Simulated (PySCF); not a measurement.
# How the electrostatic solvation energy scales with the dielectric constant

System: CH2AlNO2 (SMILES O=C=[N][AlH][OH]), singlet, at a GFN2-xTB geometry (such geometries of metal compounds can be far from the true shape). Level: PySCF with B3LYP/6-31G. Sums are taken with unrounded values, so a last digit can differ.

IEF-PCM at a fixed geometry gives E(solvent) - E(gas) = -6.85 kcal/mol in methanol (ε = 32.613). Other solvents: chloroform (ε = 4.7113), n-hexane (ε = 1.8819).

Estimate the other solvents by scaling with f(ε) = (ε - 1)/(2ε + 1) (Onsager, for a dipole).

f = 0.4774 for methanol; each estimate is -6.85 × f(ε)/0.4774.
| solvent | f(ε) | estimate (kcal/mol) | IEF-PCM run (kcal/mol) |
|---|---|---|---|
| chloroform | 0.3561 | -5.11 | -5.04 |
| n-hexane | 0.1851 | -2.66 | -2.57 |
The scaling leaves out higher multipoles, the cavity's shape and the solute's polarisation. Cavity and dispersion terms are in neither column.
